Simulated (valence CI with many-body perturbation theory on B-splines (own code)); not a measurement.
Cm91+: electric-dipole lines

Computed by relativistic CI+MBPT: three valence electrons over a frozen Dirac-Fock core [He], a basis of 11 s, 11 p, 10 d, 8 f, 5 g, 2 h functions for each j, with the one-electron correlation potential Σ1, the two-electron term Σ2, the three-electron term Σ3, Breit, model QED; selected CI, second order for the rest, scaled by the run's own slope (own B-spline code, finite nucleus).

The last digits are not significant, and no measured levels were compared; by estimate large intervals hold to a few tenths of a per cent, small ones and those within an open d or f shell to about a per cent.

Lines 151 to 200 of 558 in falling wavelength, among levels below 31638 eV, chosen from the strongest by gf and those to the six lowest levels. Wavelengths and rates use the calculated energies. Electric multipoles are in the length gauge, E1 and E2 with the static RPA response of the core. Weak lines are less certain than strong ones. Lines between different terms over intervals too small for the method are left out, as are lines whose strength nearly cancels. The highest levels of a list are the least certain.

Levels are named by their leading jj configuration (3d3/2^4 stands for four electrons in 3d with j = 3/2), which in mixed levels can hold well under half, so a name can repeat and another be missing. Letters in brackets count levels of one name in rising energy.

```
λ vac (nm)                       Upper                       Lower   A (s⁻¹)  S (a.u.)
    0.4868       (2p1/2^2 5p3/2) J=3/2       (2p1/2^2 4d5/2) J=5/2  1.92e+13  4.37e-03
    0.4865  (2s 2p1/2 5p3/2) J=3/2 [a]  (2s 2p1/2 4d5/2) J=5/2 [a]  1.91e+13  4.35e-03
    0.4861      (2s 2p1/2 5p3/2) J=5/2      (2s 2p1/2 4d5/2) J=7/2  1.70e+13  5.80e-03
    0.4860          (2s^2 5p3/2) J=3/2          (2s^2 4d5/2) J=5/2  1.70e+13  3.86e-03
    0.4770      (2s 2p1/2 5g7/2) J=5/2      (2s 2p1/2 4f7/2) J=5/2  9.39e+12  3.02e-03
    0.4770          (2s^2 5g7/2) J=7/2          (2s^2 4f7/2) J=7/2  1.06e+13  4.52e-03
    0.4769  (2s 2p1/2 5g7/2) J=7/2 [b]  (2s 2p1/2 4f7/2) J=7/2 [b]  8.98e+12  3.84e-03
    0.4769  (2s 2p1/2 5g7/2) J=7/2 [a]  (2s 2p1/2 4f7/2) J=7/2 [a]  1.06e+13  4.53e-03
    0.4767       (2p1/2^2 5g7/2) J=7/2       (2p1/2^2 4f7/2) J=7/2  1.07e+13  4.57e-03
    0.4767      (2s 2p1/2 5g7/2) J=9/2      (2s 2p1/2 4f7/2) J=9/2  1.01e+13  5.40e-03
    0.4731      (2s 2p1/2 5g9/2) J=7/2      (2s 2p1/2 4f7/2) J=5/2  2.84e+14  1.19e-01
    0.4731          (2s^2 5g9/2) J=9/2          (2s^2 4f7/2) J=7/2  3.00e+14  1.57e-01
    0.4730  (2s 2p1/2 5g9/2) J=9/2 [b]  (2s 2p1/2 4f7/2) J=7/2 [b]  2.87e+14  1.50e-01
    0.4730      (2s 2p1/2 5g9/2) J=7/2  (2s 2p1/2 4f7/2) J=7/2 [b]  1.88e+13  7.87e-03
    0.4730  (2s 2p1/2 5g9/2) J=9/2 [a]  (2s 2p1/2 4f7/2) J=7/2 [a]  3.02e+14  1.58e-01
    0.4728       (2p1/2^2 5g9/2) J=9/2       (2p1/2^2 4f7/2) J=7/2  3.04e+14  1.59e-01
    0.4728     (2s 2p1/2 5g9/2) J=11/2      (2s 2p1/2 4f7/2) J=9/2  3.02e+14  1.89e-01
    0.4728  (2s 2p1/2 5g9/2) J=9/2 [b]      (2s 2p1/2 4f7/2) J=9/2  1.51e+13  7.85e-03
    0.4693       (2p1/2^2 5f5/2) J=5/2       (2p1/2^2 4d5/2) J=5/2  1.26e+13  3.85e-03
    0.4689  (2s 2p1/2 5f5/2) J=5/2 [b]  (2s 2p1/2 4d5/2) J=5/2 [b]  9.13e+12  2.79e-03
    0.4686  (2s 2p1/2 5f5/2) J=5/2 [a]  (2s 2p1/2 4d5/2) J=5/2 [a]  1.24e+13  3.78e-03
    0.4682      (2s 2p1/2 5f5/2) J=7/2      (2s 2p1/2 4d5/2) J=7/2  1.17e+13  4.75e-03
    0.4679          (2s^2 5f5/2) J=5/2          (2s^2 4d5/2) J=5/2  1.25e+13  3.80e-03
    0.4643      (2s 2p1/2 5g7/2) J=5/2      (2s 2p1/2 4f5/2) J=3/2  2.67e+14  7.93e-02
    0.4643          (2s^2 5g7/2) J=7/2          (2s^2 4f5/2) J=5/2  2.98e+14  1.18e-01
    0.4642  (2s 2p1/2 5g7/2) J=7/2 [b]  (2s 2p1/2 4f5/2) J=5/2 [b]  2.75e+14  1.09e-01
    0.4642      (2s 2p1/2 5g7/2) J=5/2  (2s 2p1/2 4f5/2) J=5/2 [b]  3.33e+13  9.88e-03
    0.4642  (2s 2p1/2 5g7/2) J=7/2 [a]  (2s 2p1/2 4f5/2) J=5/2 [a]  2.99e+14  1.18e-01
    0.4641       (2p1/2^2 5g7/2) J=7/2       (2p1/2^2 4f5/2) J=5/2  3.01e+14  1.19e-01
    0.4641      (2s 2p1/2 5g7/2) J=9/2      (2s 2p1/2 4f5/2) J=7/2  2.98e+14  1.47e-01
    0.4641  (2s 2p1/2 5g7/2) J=7/2 [b]      (2s 2p1/2 4f5/2) J=7/2  2.50e+13  9.87e-03
    0.4629       (2p1/2^2 5f7/2) J=7/2       (2p1/2^2 4d5/2) J=5/2  1.85e+14  7.24e-02
    0.4628      (2s 2p1/2 5f7/2) J=5/2      (2s 2p1/2 4d5/2) J=3/2  1.64e+14  4.82e-02
    0.4625  (2s 2p1/2 5f7/2) J=7/2 [b]  (2s 2p1/2 4d5/2) J=5/2 [b]  1.68e+14  6.58e-02
    0.4624      (2s 2p1/2 5f7/2) J=5/2  (2s 2p1/2 4d5/2) J=5/2 [b]  1.98e+13  5.80e-03
    0.4622  (2s 2p1/2 5f7/2) J=7/2 [a]  (2s 2p1/2 4d5/2) J=5/2 [a]  1.82e+14  7.08e-02
    0.4619      (2s 2p1/2 5f7/2) J=9/2      (2s 2p1/2 4d5/2) J=7/2  1.85e+14  8.98e-02
    0.4617  (2s 2p1/2 5f7/2) J=7/2 [b]      (2s 2p1/2 4d5/2) J=7/2  1.50e+13  5.82e-03
    0.4616          (2s^2 5f7/2) J=7/2          (2s^2 4d5/2) J=5/2  1.84e+14  7.16e-02
    0.4531       (2p1/2^2 5d3/2) J=3/2       (2p1/2^2 4p3/2) J=3/2  1.92e+13  3.52e-03
    0.4530      (2s 2p1/2 5d3/2) J=5/2      (2s 2p1/2 4p3/2) J=5/2  1.11e+13  3.06e-03
    0.4521  (2s 2p1/2 5d3/2) J=3/2 [a]  (2s 2p1/2 4p3/2) J=3/2 [a]  1.81e+13  3.31e-03
    0.4508          (2s^2 5d3/2) J=3/2          (2s^2 4p3/2) J=3/2  1.58e+13  2.86e-03
    0.4438      (2s 2p1/2 5f5/2) J=3/2      (2s 2p1/2 4d3/2) J=1/2  1.31e+14  2.26e-02
    0.4433  (2s 2p1/2 5f5/2) J=5/2 [b]  (2s 2p1/2 4d3/2) J=3/2 [b]  1.43e+14  3.70e-02
    0.4433      (2s 2p1/2 5f5/2) J=3/2  (2s 2p1/2 4d3/2) J=3/2 [b]  4.22e+13  7.25e-03
    0.4431       (2p1/2^2 5f5/2) J=5/2       (2p1/2^2 4d3/2) J=3/2  1.75e+14  4.51e-02
    0.4427  (2s 2p1/2 5f5/2) J=5/2 [a]  (2s 2p1/2 4d3/2) J=3/2 [a]  1.71e+14  4.40e-02
    0.4426          (2s^2 5f5/2) J=5/2          (2s^2 4d3/2) J=3/2  1.75e+14  4.48e-02
    0.4423      (2s 2p1/2 5f5/2) J=7/2      (2s 2p1/2 4d3/2) J=5/2  1.72e+14  5.88e-02
```

Run time: the run behind this needed 73 s on one thread of Arm Neoverse V2. The host was shared, so the time is rough.
